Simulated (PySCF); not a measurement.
# TDDFT excited states: C10H20CuNOSi

C10H20CuNOSi (singlet state).
SMILES: `CC1=CC(C)=[NH]->[Cu]2(<-[CH2]=[CH]->2[Si](C)(C)C)[O]1`

Computed, not measured: PySCF, TDDFT CAM-B3LYP/def2-SVPD, vertical, gas phase, core orbitals frozen in the response. Geometry: PBE0-D3(BJ)/def2-SVP; no solvent, vibrations or thermal averaging.

What does the calculation give for the low-lying excited states?

```csv
state,E (eV),E (hartree),f,|μ| (D),"main configurations (H = HOMO, L = LUMO)"
S1,4.60,0.1690,0.115,2.56,"H→L (50%), H-1→L (29%)"
S2,4.65,0.1709,0.078,2.10,"H-1→L (43%), H→L (32%), H-1→L+1 (13%)"
S3,4.85,0.1781,0.011,0.77,"H→L+1 (67%), H-5→L+1 (14%)"
S4,5.06,0.1860,0.041,1.46,"H-2→L+1 (52%), H-2→L (17%)"
S5,5.33,0.1959,0.0091,0.67,"H-3→L+1 (63%), H-3→L (18%)"
S6,5.38,0.1977,0.029,1.18,"H-4→L+1 (47%), H-4→L (18%)"
S7,5.41,0.1990,0.0025,0.35,"H→L+2 (68%), H→L+3 (13%)"
S8,5.48,0.2014,0.324,3.95,"H-1→L+1 (58%), H-1→L (17%)"
S9,5.83,0.2144,0.0017,0.27,"H-5→L+1 (41%), H→L+1 (18%), H-5→L (16%)"
S10,6.02,0.2211,0.016,0.85,"H-1→L+2 (55%), H-1→L+5 (16%)"
S11,6.07,0.2230,0.114,2.22,H→L+5 (68%)
S12,6.21,0.2282,0.0062,0.51,"H-4→L (24%), H-2→L (18%), H-1→L+2 (14%)"
S13,6.28,0.2307,0.0092,0.62,"H→L+4 (59%), H→L+3 (22%)"
S14,6.34,0.2331,0.0027,0.34,"H-2→L (46%), H-2→L+1 (15%), H-4→L (12%)"
S15,6.41,0.2356,0.031,1.13,"H→L+3 (39%), H→L+7 (16%), H→L+2 (13%)"
```

Triplets, Tamm–Dancoff:

```tsv
state	E (eV)	λ (nm)	main configurations (H = HOMO, L = LUMO)
T1	3.16	392.2	H→L (74%), H→L+1 (21%)
T2	3.68	337.1	H-1→L+1 (59%), H-1→L (21%)
T3	4.38	282.9	H-2→L+1 (57%), H-2→L (21%), H-1→L (8%)
T4	4.39	282.6	H-1→L (58%), H-1→L+1 (20%), H-2→L+1 (10%)
```

The lowest singlet comes at 270 nm (444 kJ/mol) in the ultraviolet; it is of moderate strength; its leading configuration is HOMO→LUMO (50%). The most intense listed level is S8 at 5.48 eV (226 nm, f = 0.324), 0.88 eV above S1. For S1 the Löwdin share of copper is at most 13% in HOMO and at most 11% in LUMO. The oscillator strengths of these states sum to 0.789; summed over the whole spectrum of an exact calculation they would give the number of electrons, 138 (Thomas–Reiche–Kuhn). Orbital energies (eV): HOMO-3 -9.22, HOMO-2 -8.86, HOMO-1 -7.70, HOMO -7.04, LUMO 0.53, LUMO+1 0.59, LUMO+2 0.89. The listed states span 1.81 eV, and the widest gap between neighbours is 0.35 eV (S8 to S9). Singlets were solved by full linear response, triplets in the Tamm–Dancoff approximation.

The run took 4.6 min wall, 9.9 min CPU (grids of density and orbitals included) on 2 threads of an Intel Xeon 6975P-C, shared host with 192 logical CPUs at a one-minute load of 76, and the process peaked at 4.7 GiB of memory.
